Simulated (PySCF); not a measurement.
PySCF input (TPSSh/def2-TZVPD):

```python
from pyscf import gto, scf, dft

mol = gto.M(
    atom='''
    Si   -0.53637960    0.67544624    0.09252691
    Br    0.75356592   -0.94894226   -0.12999213
    F    -0.03648617    2.12641680    0.15686923
    F    -2.05967970    0.51322004    0.20472496
    ''',
    basis='def2-tzvpd',
    charge=1,
    spin=0,
    verbose=4,
)

mf = dft.RKS(mol, xc='tpssh').density_fit(auxbasis='def2-universal-jkfit')
mf.grids.level = 3
mf.conv_tol = 1e-9
mf.max_cycle = 100
mf.max_memory = 1500
mf.kernel()
if not mf.converged:
    mf = mf.newton()
    mf.kernel(mf.make_rdm1())
mf.analyze()
```

End of the output:

```
Extra cycle  E= -3063.17367157707  delta_E= 3.27e-11  |g|= 1.82e-05  |ddm|= 1.73e-05
converged SCF energy = -3063.17367157707
**** SCF Summaries ****
Total Energy =                       -3063.173671577066671
Nuclear Repulsion Energy =             332.241300616422507
One-electron Energy =                -4906.474495695609221
Two-electron Energy =                 1511.059523502120101
Two-electron Coulomb Energy =         1643.994146712553629
DFT Exchange-Correlation Energy =     -132.934623210433585
HOMO-LUMO gap [eV] =                     6.163578540473519
**** MO energy ****
MO #1   energy= -482.845801076668  occ= 2
MO #2   energy= -66.3839830723517  occ= 2
MO #3   energy= -62.5587779691882  occ= 2
MO #4   energy= -56.3450863195839  occ= 2
MO #5   energy= -56.3422752427805  occ= 2
MO #6   energy= -56.3415527393002  occ= 2
MO #7   energy= -24.889052511943   occ= 2
MO #8   energy= -24.8890468093506  occ= 2
MO #9   energy= -8.90483030011976  occ= 2
MO #10  energy= -6.72562838444573  occ= 2
MO #11  energy= -6.71662911952661  occ= 2
MO #12  energy= -6.71442964024869  occ= 2
MO #13  energy= -5.60421763327243  occ= 2
MO #14  energy= -3.95682635085755  occ= 2
MO #15  energy= -3.94988909057879  occ= 2
MO #16  energy= -3.94928903353905  occ= 2
MO #17  energy= -2.8494773887164   occ= 2
MO #18  energy= -2.84707613583425  occ= 2
MO #19  energy= -2.84544785000718  occ= 2
MO #20  energy= -2.8384574310352   occ= 2
MO #21  energy= -2.83835795828592  occ= 2
MO #22  energy= -1.46999472146209  occ= 2
MO #23  energy= -1.4523498947869   occ= 2
MO #24  energy= -1.04581555552205  occ= 2
MO #25  energy= -0.811643686310752 occ= 2
MO #26  energy= -0.752975003003379 occ= 2
MO #27  energy= -0.724387410540072 occ= 2
MO #28  energy= -0.718178701307014 occ= 2
MO #29  energy= -0.691070389038241 occ= 2
MO #30  energy= -0.680419425375939 occ= 2
MO #31  energy= -0.662781031567108 occ= 2
MO #32  energy= -0.574358947537491 occ= 2
MO #33  energy= -0.563554247911573 occ= 2
MO #34  energy= -0.337046912491636 occ= 0
MO #35  energy= -0.320750406777251 occ= 0
MO #36  energy= -0.2009094870509   occ= 0
MO #37  energy= -0.162802453909772 occ= 0
MO #38  energy= -0.13561093251936  occ= 0
MO #39  energy= -0.106349506717415 occ= 0
MO #40  energy= -0.10046164394653  occ= 0
MO #41  energy= -0.100376496460173 occ= 0
MO #42  energy= -0.0987943617007636 occ= 0
MO #43  energy= -0.0780660358729201 occ= 0
MO #44  energy= -0.0683120647336945 occ= 0
MO #45  energy= -0.0530164145312025 occ= 0
MO #46  energy= -0.0458543746380269 occ= 0
MO #47  energy= -0.0392083259900946 occ= 0
MO #48  energy= -0.0127283671765663 occ= 0
MO #49  energy= -0.00690084541928215 occ= 0
MO #50  energy= -0.00207499201564376 occ= 0
MO #51  energy= 0.0142976271682946 occ= 0
MO #52  energy= 0.0327677816533279 occ= 0
MO #53  energy= 0.0375125502767868 occ= 0
MO #54  energy= 0.0502700707432964 occ= 0
MO #55  energy= 0.0592649666100501 occ= 0
MO #56  energy= 0.0647246394411903 occ= 0
MO #57  energy= 0.0676259903490276 occ= 0
MO #58  energy= 0.0868687277387992 occ= 0
MO #59  energy= 0.099944855782443  occ= 0
MO #60  energy= 0.101253915485371  occ= 0
MO #61  energy= 0.122164542352973  occ= 0
MO #62  energy= 0.134089345424745  occ= 0
MO #63  energy= 0.136110376022459  occ= 0
MO #64  energy= 0.154942524758911  occ= 0
MO #65  energy= 0.176549137427597  occ= 0
MO #66  energy= 0.187052027257116  occ= 0
MO #67  energy= 0.217185361128485  occ= 0
MO #68  energy= 0.225878453389375  occ= 0
MO #69  energy= 0.266762456409738  occ= 0
MO #70  energy= 0.267707935148348  occ= 0
MO #71  energy= 0.276716109994651  occ= 0
MO #72  energy= 0.293271688862401  occ= 0
MO #73  energy= 0.2958227327854    occ= 0
MO #74  energy= 0.315867845515402  occ= 0
MO #75  energy= 0.350290148497066  occ= 0
MO #76  energy= 0.363225047472758  occ= 0
MO #77  energy= 0.393545852123471  occ= 0
MO #78  energy= 0.41941540321458   occ= 0
MO #79  energy= 0.420235378888405  occ= 0
MO #80  energy= 0.430243842572534  occ= 0
MO #81  energy= 0.436673124538466  occ= 0
MO #82  energy= 0.443050706607375  occ= 0
MO #83  energy= 0.455160495853459  occ= 0
MO #84  energy= 0.477040412297773  occ= 0
MO #85  energy= 0.490660519505952  occ= 0
MO #86  energy= 0.575565300077929  occ= 0
MO #87  energy= 0.595111855051953  occ= 0
MO #88  energy= 0.661039019409963  occ= 0
MO #89  energy= 0.661696741772647  occ= 0
MO #90  energy= 0.712328606491559  occ= 0
MO #91  energy= 0.789905606007393  occ= 0
MO #92  energy= 0.796779225755312  occ= 0
MO #93  energy= 0.808928918253556  occ= 0
MO #94  energy= 0.813911352630279  occ= 0
MO #95  energy= 0.817745290357846  occ= 0
MO #96  energy= 0.843160135473647  occ= 0
MO #97  energy= 0.873111906186216  occ= 0
MO #98  energy= 0.887380193039213  occ= 0
MO #99  energy= 0.912572873224537  occ= 0
MO #100 energy= 0.944325179415521  occ= 0
MO #101 energy= 0.974828412492858  occ= 0
MO #102 energy= 0.990995851350546  occ= 0
MO #103 energy= 1.01054460095435   occ= 0
MO #104 energy= 1.03701804240901   occ= 0
MO #105 energy= 1.04658651595985   occ= 0
MO #106 energy= 1.07806368964018   occ= 0
MO #107 energy= 1.16832877811317   occ= 0
[...]
```
